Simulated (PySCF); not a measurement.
## [Dy(mal)]2+ at several levels of theory

Computed with PySCF 2.14.0 (density fitting, no spin-orbit coupling) at the geometry relaxed with PBE0:

```xyz
9
[Dy(mal)]2+ (singlet in the valence; each metal's 4f electrons, 9 of them, lie in its core potential, out of spins and levels)
Dy    0.0000    0.0000   -0.4979
O     1.2971    0.0000    1.0785
O    -1.2971    0.0000    1.0785
C     1.2168    0.0000    2.3790
C    -1.2168    0.0000    2.3790
C     0.0000    0.0000    3.0561
H     2.1766    0.0000    2.9182
H    -2.1766    0.0000    2.9182
H     0.0000    0.0000    4.1489
```

```csv
level,basis,state,HOMO (eV),gap (eV),charge on Dy1 (e),population of f-type functions on Dy1 (polarisation alone where 4f lies in the core),dipole about the centre of mass (D),largest force component (eV/Å)
PBE0,"Dy lcecp-1-SVP with ECP55, O def2-SVP, C def2-SVP, H def2-SVP",singlet,-16.97,4.58,1.83,0.06,0.06,0.01
wB97X,the same,singlet,-19.01,8.91,1.86,0.06,0.52,0.20
PBE0,"Dy lcecp-1-TZVP with ECP55, O def2-TZVP, C def2-TZVP, H def2-TZVP",singlet,-16.84,4.58,1.97,0.06,0.05,0.52
```

In the lcecp rows the 4f levels are missing from HOMO and gap, and the state counts the valence alone.

Charges are Mulliken's, which hang on the basis. The relaxation used the grid (50, 194), these runs (75, 302) or, all-electron (x2c bases, spin-free X2C Hamiltonian), (99, 590).

**Question.** What does revPBE with Dy lcecp-1-SVP with ECP55, O def2-SVP, C def2-SVP, H def2-SVP give here?

**Answer.** state singlet, HOMO (eV) -16.00, gap (eV) 2.74, charge on Dy1 (e) 1.71, population of f-type functions on Dy1 (polarisation alone where 4f lies in the core) 0.06, dipole about the centre of mass (D) 0.58, largest force component (eV/Å) 0.70. Time: 9 s on 2 threads of Arm Neoverse V1, on a shared host, from an already converged density.

In the first row's basis the gap widens with exact exchange: 2.7 eV for revPBE (none); 4.6 eV for PBE0 (a fixed share); 8.9 eV for wB97X (rising or full at long range).

An lcecp potential fixes the number of 4f electrons, so in runs with it no electron can move into or out of that shell.
